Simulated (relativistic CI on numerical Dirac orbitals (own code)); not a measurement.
Db25+: q coefficients and field-shift factors

Calculated at this level of theory: Dirac-Coulomb-Breit CI, KLI orbitals optimised for each configuration, derivatives by finite differences, unscaled Slater integrals, QED left out (own radial code, finite nucleus).

Configuration list (outside the closed core [Xe] 4f14): 5d¹⁰5f6s, 5d¹⁰5f², 5d¹⁰6s², 5d¹⁰5f6p, 5d¹⁰6s6p, 5d¹⁰5f6d, 5d¹⁰6p², 5d⁹5f²6s. Levels of other configurations are missing.

With x = (α/α₀)² − 1 an excitation energy changes as ω = ω₀ + qx; K = 2q/ω₀ is the relative enhancement. Terms are leading LS components, so labels can repeat. The field-shift factor is F = δν/δ⟨r²⟩ for the transition from the lowest level.

Lowest level 5d¹⁰6s² ¹S0.

```csv
Level,ω₀ (cm⁻¹),q (cm⁻¹),K,F (GHz/fm²)
5d¹⁰5f6s ³F°2,6985,933700,267,-4840
5d¹⁰5f6s ³F°3,12156,937500,154,-4850
5d¹⁰5f² ³H4,21568,1.893e+06,176,-9840
5d¹⁰5f² ³F2,36179,1.893e+06,105,-9830
5d¹⁰5f6s ³F°4,48538,968200,39.9,-4820
5d¹⁰5f6s ¹F°3,58702,975500,33.2,-4860
5d¹⁰5f² ³H5,60420,1.927e+06,63.8,-9820
5d¹⁰5f² ¹G4,68455,1.925e+06,56.2,-9820
5d¹⁰5f² ³F3,69226,1.926e+06,55.7,-9820
5d¹⁰5f² ³P0,77413,1.877e+06,48.5,-9740
5d¹⁰5f² ³H6,85174,1.936e+06,45.5,-9810
5d¹⁰5f² ³P2,91212,1.925e+06,42.2,-9810
5d¹⁰5f² ³P1,101602,1.925e+06,37.9,-9810
```

At this charge transitions that keep the count of f electrons are usually good to a few per cent. Terms inside the open d or f shell come out 10 to 20 % too wide with unscaled integrals. Levels that differ in their count of f electrons can be misplaced by several ten thousand cm⁻¹, since the correlation energy of f electrons is missing or only estimated; rates across such gaps can be off by orders of magnitude.
